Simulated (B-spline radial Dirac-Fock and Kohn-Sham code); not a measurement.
**Photoelectron lines of Bk³⁺ at Ga Kα (9251.7 eV)**

System: berkelium as Bk³⁺ in the configuration 1s2 2s2 2p6 3s2 3p6 3d10 4s2 4p6 4d10 4f14 5s2 5p6 5d10 5f7 6s2 6p6 6d1 (not the ground configuration).

Calculated with a radial finite-basis atomic code, using a relativistic central-field model (Hartree-Slater potential of the initial state, Latter tail, multipole expansion of the photon field, Dirac-Fock thresholds). The asymmetry parameter β is from the dipole term alone. Kinetic energies are from the vacuum level. Open shells are spread statistically over j, without multiplet splitting.

The last column is dσ/dΩ = σ/(4π) · [1 − (β/2) P₂(cos θ)] at θ = 90° from the beam of unpolarised light.

```tsv
subshell	electrons	binding (eV)	kinetic (eV)	σ (kb)	β	dσ/dΩ (kb/sr)
3s	2	6597.0	2654.7	6.12	1.71	0.695
3p1/2	2	6190.5	3061.2	9.29	1.49	1.01
3p3/2	4	5028.1	4223.6	19.8	1.58	2.19
3d3/2	4	4398.1	4853.6	18.2	1.29	1.92
3d5/2	6	4172.4	5079.3	23.2	1.25	2.42
4s	2	1798.0	7453.7	2.06	1.76	0.236
4p1/2	2	1611.2	7640.5	2.73	1.68	0.309
4p3/2	4	1297.4	7954.3	5.22	1.74	0.596
4d3/2	4	1002.4	8249.3	3.89	1.42	0.419
4d5/2	6	945.8	8305.9	4.94	1.28	0.519
4f5/2	6	555.5	8696.2	0.911	0.91	0.0889
4f7/2	8	540.6	8711.1	1.09	0.86	0.105
5s	2	447.5	8804.2	0.578	1.77	0.0664
5p1/2	2	370.1	8881.6	0.712	1.70	0.0807
5p3/2	4	292.2	8959.5	1.31	1.77	0.150
5d3/2	4	176.0	9075.7	0.812	1.44	0.0878
5d5/2	6	164.2	9087.5	1.02	1.28	0.107
5f5/2	3	41.99	9209.7	0.0598	0.90	0.00582
5f7/2	4	40.36	9211.3	0.0702	0.85	0.00677
6s	2	95.43	9156.3	0.126	1.78	0.0144
6p1/2	2	69.67	9182.0	0.134	1.70	0.0152
6p3/2	4	55.43	9196.3	0.225	1.77	0.0259
6d3/2	0.4	29.06	9222.6	0.00836	1.44	0.000905
6d5/2	0.6	28.27	9223.4	0.0102	1.28	0.00107
```

Branching ratios of the spin-orbit partners (statistical value in brackets): 3p 2.13 (2.00), 3d 1.27 (1.50), 4p 1.91 (2.00), 4d 1.27 (1.50), 4f 1.20 (1.33), 5p 1.84 (2.00), 5d 1.26 (1.50), 5f 1.17 (1.33), 6p 1.68 (2.00), 6d 1.22 (1.50).
